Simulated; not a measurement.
`F[Si](F)(F)[SiH3]` + `CO[SiH](Cl)C#N` → `F[Si](F)([SiH3])Cl` + `CO[SiH](F)C#N` at 600 K and 1 bar (redistribution).

Computed with an electronic-structure code on PBE0-D4/def2-TZVP structures; ΔE is electronic, products minus reactants. CCSD(T)/CBS adds triple-zeta CCSD(T) − MP2 to the extrapolated MP2 energy (def2 sets, frozen cores). One conformer a species, not always the lowest.

```tsv
species	CCSD(T)/CBS energy (Eh)	H − E (kJ/mol)	S (J/(mol·K))
`F[Si](F)(F)[SiH3]`	-879.54323	149.4	428.2
`CO[SiH](Cl)C#N`	-957.32533	228.1	469.6
`F[Si](F)([SiH3])Cl`	-1239.50998	147.9	451.2
`CO[SiH](F)C#N`	-597.35672	229.7	456.9
```

H − E and S are ideal-gas, rigid-rotor, harmonic terms from PBE0-D4/def2-TZVP, for one conformer and one mirror image of each species. 1 Eh = 2625.50 kJ/mol, R = 8.31446 J/(mol·K).

Problem. By hand: ΔE, ΔH, ΔS and ΔG.

Solution. ΔE = (-1239.50998) + (-597.35672) − (-879.54323) − (-957.32533) = 0.00186 Eh = 4.9 kJ/mol. Δ(H − E) = 147.9 + 229.7 − 149.4 − 228.1 = 0.1, so ΔH = 5.0 kJ/mol. ΔS = 451.2 + 456.9 − 428.2 − 469.6 = 10.3 J/(mol·K). ΔG = 5.0 − 600 × (10.3)/1000 = -1.2 kJ/mol.

Problem. By hand: the equilibrium constant, and the temperature at which ΔG would vanish if ΔH and ΔS stayed fixed.

Solution. log₁₀ K = −ΔG/(RT ln 10) = 0.1. ΔG = 0 at ΔH/ΔS = 485 K, though so small a ΔH makes that figure unsure.

TΔS isn't small against ΔH here. The sign of ΔG lies within the doubt. A doubt of 5 kJ/mol in ΔE shifts log₁₀ K by 0.4 here. Other conformers and mirror images would add mixing entropy, several J/(mol·K) or more a flexible species. These are equilibria of isolated gas molecules and say nothing of rates. Largest T1 diagnostic: 0.013 (customary marks: 0.02 for closed shells, 0.045 for open ones).

Wall-clock times of runs on species here (8 to 10 atoms): PBE0-D4/def2-TZVP relaxation (4 runs), 24 to 60 s each; PBE0-D4/def2-TZVP vibrational analysis (4 runs), 1.8 to 3 min each. They ran on 4 threads of Arm Neoverse V1 (where recorded). Some hosts were shared with other jobs. The program was a development build.
